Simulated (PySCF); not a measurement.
C₃H₅FOSi, SMILES C#C[Si@H](F)CO. Atoms are numbered in the order given.

```xyz
11

C      2.3272     0.4578    -1.1355
C      1.4086     0.2407    -0.3706
Si    -0.0409    -0.0699     0.7221
F      0.1540    -1.5142     1.4506
C     -1.5430    -0.0761    -0.4058
O     -1.5299     1.1454    -1.1367
H      3.1504     0.6482    -1.8046
H     -0.1086     0.9710     1.7731
H     -1.5619    -0.9679    -1.0626
H     -2.4769    -0.0972     0.1786
H     -0.7339     1.1552    -1.6836
```

Geometry optimised at ωB97X-D3(BJ)/def2-SVP. The structure was generated by enumeration; whether it is a known compound was not checked. Other conformers were not sampled.

Computed with PBE/def2-TZVP run with PySCF.

ESP charges are fitted to the potential on shells at 1.4 to 2.0 van der Waals radii. Atomic charges (e):

```csv
atom,ESP fit,IAO,meta-Löwdin,Mulliken
C1,-0.37,-0.17,-0.14,-0.12
C2,-0.05,-0.35,-0.30,-0.20
Si3,0.41,1.19,1.02,0.50
F4,-0.24,-0.52,-0.48,-0.29
C5,-0.12,-0.37,-0.26,-0.17
O6,-0.51,-0.53,-0.51,-0.40
H7,0.31,0.21,0.18,0.18
H8,-0.04,-0.13,-0.10,-0.03
H9,0.09,0.14,0.11,0.12
H10,0.15,0.17,0.14,0.13
H11,0.37,0.36,0.34,0.30
```

Computed Mayer and Wiberg (Löwdin basis) orders of the bonds:
```json
[
 {"bond": "C1–C2", "Mayer": "2.64", "Wiberg": "2.99"},
 {"bond": "C2–Si3", "Mayer": "1.02", "Wiberg": "1.13"},
 {"bond": "Si3–F4", "Mayer": "1.14", "Wiberg": "1.70"},
 {"bond": "Si3–C5", "Mayer": "0.99", "Wiberg": "1.11"},
 {"bond": "C5–O6", "Mayer": "1.00", "Wiberg": "1.59"},
 {"bond": "C1–H7", "Mayer": "0.98", "Wiberg": "0.92"},
 {"bond": "Si3–H8", "Mayer": "0.92", "Wiberg": "0.89"},
 {"bond": "C5–H9", "Mayer": "0.92", "Wiberg": "0.88"},
 {"bond": "C5–H10", "Mayer": "0.94", "Wiberg": "0.88"},
 {"bond": "O6–H11", "Mayer": "0.89", "Wiberg": "1.02"}
]
```
